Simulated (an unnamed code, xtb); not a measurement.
Ligand exchange: CBrClF2 + CH3K → C2H3ClF2 + KBr

Species: CBrClF2 `FC(F)(Cl)Br`, singlet; CH3K `[CH3][K]`, singlet; C2H3ClF2 (1-chloro-1,1-difluoroethane) `CC(F)(F)Cl`, singlet; KBr, singlet. The partners trade Br for CH3: C–Br and K–CH3 bonds give way to C–CH3 and K–Br.

Shapes, held fixed at every level: PBE0-D4/def2-TZVP. Programs: unnamed code, xtb 6.7.1. The zero-point and thermal change to 298 K, harmonic and unscaled (PBE0-D4/def2-TZVP), is +15.3 kJ/mol.

```tsv
level	kind	ΔH(298 K) (kJ/mol)	less CCSD(T)/def2-TZVPP	core time (sum over the molecules)
GFN1-xTB	semi-empirical	-300.6	+84.7	–
PBE-D4/def2-TZVPP	GGA	-350.0	+35.3	18 s
PBE0-D4/def2-TZVPP	global hybrid	-383.1	+2.2	20 s
r2SCAN0-D4/def2-TZVPP	global hybrid	-404.8	-19.5	33 s
wB97X-V/def2-TZVPP	range-separated hybrid	-396.5	-11.2	54 s
CCSD(T)/def2-SVP	coupled cluster or CI	-407.4	-22.1	18 s
CCSD/def2-TZVPP	coupled cluster or CI	-395.9	-10.6	–
CCSD(T)/def2-TZVPP	coupled cluster or CI	-385.3	0.0	4.7 min
```

The highest level, CCSD(T)/def2-TZVPP, gives ΔH(298 K) = -385.3 kJ/mol; the levels span -407.4 to -300.6. GFN1-xTB strays far from the other rows. The column of differences is taken from that level and isn't an error. No measured value is set beside it here. Relativity is left out for Br. Outer-core shells of Br, K are correlated in most correlated rows, in sets that cover them unevenly. Core time is wall time times threads, on shared x86 and Arm servers, and rough.

Run times: 43 timed runs behind this, on 1 to 4 threads of various Arm Neoverse and Intel Xeon processors (where recorded). Of these: PBE0-D4/def2-TZVP vibrational analysis in the unnamed code (4 runs, 2 to 8 atoms), 13 to 76 s each on 2 to 4 threads. Each time covers all that its run computed. Some hosts were shared with other jobs. The unnamed code was a development build.
